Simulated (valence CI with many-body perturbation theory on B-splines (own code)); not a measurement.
# Forbidden lines of Pa⁴¹⁺

Level of theory: valence CI with perturbative core correlation (CI+MBPT): four valence electrons over a frozen Dirac-Fock core [Kr] 4d10, radial functions for each j: 7 s, 7 p, 7 d, 7 f, 4 g, 2 h, with the one-electron correlation potential Σ1, the two-electron term Σ2, the three-electron term Σ3, Breit, model QED; selected CI, second order for the rest, scaled by the run's own slope (own B-spline code, finite nucleus).

No measured spectrum was set against this ion. As an estimate, large intervals hold to a few tenths of a per cent, small ones and those within an open d or f shell to about a per cent. Excitations out of the core, of the other parity, are not computed and may begin above about 241 eV (a cautious bound); beyond it only levels of the ground parity were kept, without lifetimes.

Lines 1 to 50 of 120 in falling wavelength, among levels below 240.60 eV, chosen from the decays that carry over 1 % of a level's rate. Wavelengths and rates use the calculated energies. Electric multipoles are in the length gauge, E1 and E2 with the static RPA response of the core. Weak lines are less certain than strong ones. Lines between different terms over intervals too small for the method are left out, as are lines whose strength nearly cancels. Where a level lies close to another of its J and parity, the split of strength between their lines is uncertain.

Levels are named by their leading jj configuration (3d3/2^4 stands for four electrons in 3d with j = 3/2), which in mixed levels can hold well under half, so a name can repeat and another be missing. Letters in brackets count levels of one name in rising energy.

```
λ vac (Å)                      Upper                      Lower  Type   A (s⁻¹)  Branch %
    14630        (4f5/2^3 4f7/2) J=8        (4f5/2^3 4f7/2) J=7    M1  3.41e+00     100.0
     9239        (4f5/2^3 4f7/2) J=7    (4f5/2^3 4f7/2) J=6 [a]    M1  2.59e+01     100.0
     6644  (4f5/2^2 4f7/2^2) J=0 [a]  (4f5/2^2 4f7/2^2) J=1 [a]    M1  1.21e+02       1.4
     5938              (4f5/2^4) J=0    (4f5/2^3 4f7/2) J=1 [a]    M1  1.37e-01       2.8
     5162    (4f5/2^3 4f7/2) J=3 [a]    (4f5/2^3 4f7/2) J=4 [a]    M1  1.49e+02       1.9
     4347  (4f5/2^2 4f7/2^2) J=3 [b]    (4f5/2^3 4f7/2) J=4 [c]    M1  1.42e+02       1.3
     3650    (4f5/2^3 4f7/2) J=2 [b]    (4f5/2^3 4f7/2) J=1 [a]    M1  7.43e+01       1.9
     3431    (4f5/2^3 4f7/2) J=4 [a]    (4f5/2^3 4f7/2) J=5 [a]    M1  2.50e+02       1.3
     3266      (4f5/2^2 4f7/2^2) J=9  (4f5/2^2 4f7/2^2) J=8 [a]    M1  2.23e+02       1.3
     3114  (4f5/2^2 4f7/2^2) J=5 [c]  (4f5/2^2 4f7/2^2) J=4 [a]    M1  6.74e+02       3.8
     2896    (4f5/2^3 4f7/2) J=6 [a]    (4f5/2^3 4f7/2) J=5 [a]    M1  1.32e+03     100.0
     2404  (4f5/2^2 4f7/2^2) J=5 [a]    (4f5/2^3 4f7/2) J=4 [b]    M1  1.06e+03       7.4
     2362  (4f5/2^2 4f7/2^2) J=5 [b]  (4f5/2^2 4f7/2^2) J=6 [a]    M1  2.56e+02       1.0
     2330  (4f5/2^2 4f7/2^2) J=8 [b]  (4f5/2^2 4f7/2^2) J=7 [a]    M1  7.23e+02       7.9
     2224  (4f5/2^2 4f7/2^2) J=2 [c]    (4f5/2^3 4f7/2) J=1 [b]    M1  1.26e+03       5.3
     2215              (4f5/2^4) J=2              (4f5/2^4) J=4    E2  3.46e-02     100.0
     2182    (4f5/2^3 4f7/2) J=5 [b]    (4f5/2^3 4f7/2) J=6 [a]    M1  2.48e+02       5.5
     2143    (4f5/2^3 4f7/2) J=4 [b]    (4f5/2^3 4f7/2) J=3 [b]    M1  1.83e+03      37.0
     2121  (4f5/2^2 4f7/2^2) J=5 [b]    (4f5/2^3 4f7/2) J=4 [b]    M1  2.67e+02       1.1
     2033  (4f5/2^2 4f7/2^2) J=0 [a]    (4f5/2^3 4f7/2) J=1 [b]    M1  5.33e+02       6.2
     1969    (4f5/2^3 4f7/2) J=4 [c]    (4f5/2^3 4f7/2) J=5 [b]    M1  5.63e+02       6.5
     1953    (4f5/2^3 4f7/2) J=5 [b]    (4f5/2^3 4f7/2) J=4 [a]    M1  1.30e+03      28.6
     1832    (4f5/2^3 4f7/2) J=4 [b]    (4f5/2^3 4f7/2) J=3 [a]    M1  6.18e+02      12.5
     1646    (4f5/2^3 4f7/2) J=1 [b]    (4f5/2^3 4f7/2) J=2 [b]    M1  3.56e+02       2.9
     1580    (4f5/2^3 4f7/2) J=6 [b]    (4f5/2^3 4f7/2) J=5 [b]    M1  5.34e+02      21.1
     1468  (4f5/2^2 4f7/2^2) J=4 [b]    (4f5/2^3 4f7/2) J=4 [b]    M1  1.26e+03       5.9
     1430  (4f5/2^2 4f7/2^2) J=5 [b]    (4f5/2^3 4f7/2) J=5 [b]    M1  5.04e+03      20.1
     1414    (4f5/2^3 4f7/2) J=1 [a]              (4f5/2^4) J=2    M1  8.24e+03     100.0
     1406  (4f5/2^2 4f7/2^2) J=6 [b]  (4f5/2^2 4f7/2^2) J=6 [a]    M1  1.04e+03       7.7
     1403    (4f5/2^3 4f7/2) J=1 [b]              (4f5/2^4) J=0    M1  1.05e+04      84.2
     1362  (4f5/2^2 4f7/2^2) J=6 [a]    (4f5/2^3 4f7/2) J=6 [a]    M1  3.62e+03       8.4
     1352    (4f5/2^3 4f7/2) J=4 [b]    (4f5/2^3 4f7/2) J=4 [a]    M1  8.66e+02      17.5
     1339    (4f5/2^3 4f7/2) J=4 [c]    (4f5/2^3 4f7/2) J=3 [b]    M1  5.10e+03      59.0
     1265  (4f5/2^2 4f7/2^2) J=7 [a]        (4f5/2^3 4f7/2) J=7    M1  7.98e+03      34.3
     1257    (4f5/2^3 4f7/2) J=5 [a]              (4f5/2^4) J=4    M1  2.07e+04     100.0
     1245    (4f5/2^3 4f7/2) J=5 [b]    (4f5/2^3 4f7/2) J=5 [a]    M1  9.22e+02      20.3
     1225  (4f5/2^2 4f7/2^2) J=2 [a]    (4f5/2^3 4f7/2) J=2 [b]    M1  4.02e+03      16.3
     1206  (4f5/2^2 4f7/2^2) J=8 [a]        (4f5/2^3 4f7/2) J=8    M1  1.28e+04      67.6
     1206    (4f5/2^3 4f7/2) J=3 [a]              (4f5/2^4) J=2    M1  1.95e+03      24.6
     1171  (4f5/2^2 4f7/2^2) J=3 [a]    (4f5/2^3 4f7/2) J=2 [b]    M1  3.96e+02       1.3
     1165    (4f5/2^3 4f7/2) J=2 [a]              (4f5/2^4) J=2    M1  8.78e+03      99.4
     1164  (4f5/2^2 4f7/2^2) J=4 [a]    (4f5/2^3 4f7/2) J=3 [b]    M1  2.54e+03       5.1
     1145  (4f5/2^2 4f7/2^2) J=2 [b]    (4f5/2^3 4f7/2) J=2 [b]    M1  5.42e+03      18.6
     1142              (4f5/2^4) J=0              (4f5/2^4) J=2    E2  4.68e+00      97.2
     1125  (4f5/2^2 4f7/2^2) J=2 [a]    (4f5/2^3 4f7/2) J=3 [b]    M1  4.10e+03      16.6
     1115  (4f5/2^2 4f7/2^2) J=8 [a]        (4f5/2^3 4f7/2) J=7    M1  6.12e+03      32.3
     1112  (4f5/2^2 4f7/2^2) J=7 [a]    (4f5/2^3 4f7/2) J=6 [a]    M1  1.52e+04      65.2
     1105  (4f5/2^2 4f7/2^2) J=3 [b]    (4f5/2^3 4f7/2) J=2 [b]    M1  2.76e+03      25.4
     1100    (4f5/2^3 4f7/2) J=3 [b]              (4f5/2^4) J=2    M1  2.00e+04      90.6
     1100  (4f5/2^2 4f7/2^2) J=4 [b]    (4f5/2^3 4f7/2) J=5 [b]    M1  2.54e+03      11.9
```

The calculation behind this took 3.8 min of wall time on one thread of Intel Xeon at 2.3 GHz. The host was shared with other jobs.
